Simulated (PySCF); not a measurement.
## Structure from 2D NMR

Compound of formula C3H12O2Si3. Correlations simulated from computed shifts and the bond graph:

HSQC (one-bond C–H):
| δH | δC |
| --- | --- |
| 6.41 | 147.0 |
| 5.46 | 114.7 |
| 1.60 | 19.6 |

COSY cross peaks (H two or three bonds apart, from the bond graph; peaks can be absent where the dihedral angle is near 90°):
| δH | δH |
| --- | --- |
| 6.41 | 5.46 |
| 5.46 | 1.60 |
| 4.98 | 1.60 |

HMBC (two and three bonds, from the bond graph):
| δH | δC |
| --- | --- |
| 6.41 | 114.7, 19.6 |
| 5.46 | 147.0, 19.6 |
| 4.98 | 114.7, 19.6 |
| 4.98 | 147.0 |
| 1.60 | 147.0, 114.7 |

One conformer, gas phase, equivalent nuclei averaged, relativity neglected. Geometry: GFN2-xTB; NMR shieldings at PBE0/pcSseg-1/GIAO; PySCF.

References, each an isolated molecule treated in the same way: ¹H (σref 31.72), ¹³C (σref 186.93) against TMS.

Exchangeable hydrogens are left out of these lists.

Problem. Which molecule is this?

Solution. `[SiH3]O/C=C/C[SiH2]O[SiH3]`.

Numbering as in the mapped SMILES `[SiH3:1][O:2]/[CH:3]=[CH:4]/[CH2:5][SiH2:6][O:7][SiH3:8]`. Hydrogens are named by the atom that carries them.

1. δC 147.0 is C3, an alkene carbon bearing oxygen (δH 6.41).
2. δC 114.7 is C4, a β carbon of an enol-ether or enamine type C=C (δH 5.46).
3. δC 19.6 is C5, an allylic sp3 CH2 bonded to Si (δH 1.60).
4. COSY links 6.41–5.46, 5.46–1.60, 4.98–1.60.

This is the structure that produced the data.

Shifts are as computed. Against solution values, carbons near 30 ppm lie about +3 ppm off and those near 130 ppm about +5 ppm. Of 1211 compounds with measured shifts, 218 miss one by over three times the rms of a fit or turn the order of signals round; such compounds aren't used in these exercises.

Cost: the PBE0/pcSseg-1 NMR shielding run behind this (20 atoms in its input) needed 2.3 min on one thread of Intel Xeon at 2.5 GHz, with a peak memory of 0.95 GiB. The host was shared with other jobs.
